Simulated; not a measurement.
Th32+, 58 electrons, occupied as [Xe] 4f1 5d1 6s2 (not the ground configuration).

All-electron calculation, scalar-relativistic Kohn-Sham, PBE, spin-polarised, spherical densities, finite nucleus; open shells are filled with parallel spins first (spin-orbit coupling, left out, can overturn this in heavy ions); Fermi nuclear charge, rms radius 5.7848 fm. Program: a radial shooting solver on a logarithmic mesh with Libxc functionals.

Energy parts (hartree):
| part | energy |
|---|---|
| total | -25774.4872 |
| kinetic | 30139.6212 |
| electron-nucleus | -62386.5050 |
| Hartree | 6868.2980 |
| exchange-correlation | -395.9013 |

Orbitals (lengths in bohr, moments of r in powers of bohr; <r^-3> diverges for s and p1/2):
orbital,occ.,eigenvalue (hartree),<1/r>,<r^-3>
1s up,1,-4086.690,117.9,-
1s down,1,-4086.689,117.9,-
2s up,1,-797.6450,27.76,-
2s down,1,-797.6265,27.77,-
2p up,3,-675.8208,23.47,43210
2p down,3,-675.8049,23.47,43210
3s up,1,-236.6332,10.30,-
3s down,1,-236.5629,10.30,-
3p up,3,-202.5183,9.086,10500
3p down,3,-202.4441,9.089,10510
3d up,5,-172.0546,8.442,1187
3d down,5,-171.9917,8.444,1187
4s up,1,-91.03233,4.739,-
4s down,1,-90.93358,4.737,-
4p up,3,-79.09438,4.258,3163
4p down,3,-79.00288,4.255,3158
4d up,5,-67.22975,3.930,343.3
4d down,5,-67.13542,3.927,342.8
4f up,1,-55.65486,3.667,83.23
4f down,0,-55.54388,3.666,83.17
5s up,1,-44.30848,2.485,-
5s down,1,-44.21226,2.485,-
5p up,3,-39.55170,2.265,1127
5p down,3,-39.45584,2.264,1127
5d up,1,-34.49781,2.088,121.0
5d down,0,-34.40389,2.086,120.8
5f up,0,-29.51511,1.921,28.38
5f down,0,-29.42479,1.920,28.37
6s up,1,-26.05268,1.501,-
6s down,1,-26.00980,1.498,-
6p up,0,-23.79180,1.388,512.9
6p down,0,-23.75479,1.386,511.2
7s up,0,-17.24080,1.011,-
7s down,0,-17.22123,1.009,-

The highest occupied level is 6s down at -707.76 eV. The configuration is held as typed, so some empty levels lie below it. The spin density at the nucleus is -6.00 e/bohr^3 (1s -0.83, 2s -11.48, 3s -41.13, 4s 34.56, 5s -3.48, 6s 16.36). Summed over all electrons, <r^2> = 8.744 bohr^2, which gives a Langevin (diamagnetic) susceptibility term of -6.93 x 10^-6 cm^3/mol. Spin moment in Bohr magnetons: 2.

Cost: the run behind this needed 0.35 s on one thread (processor not recorded).
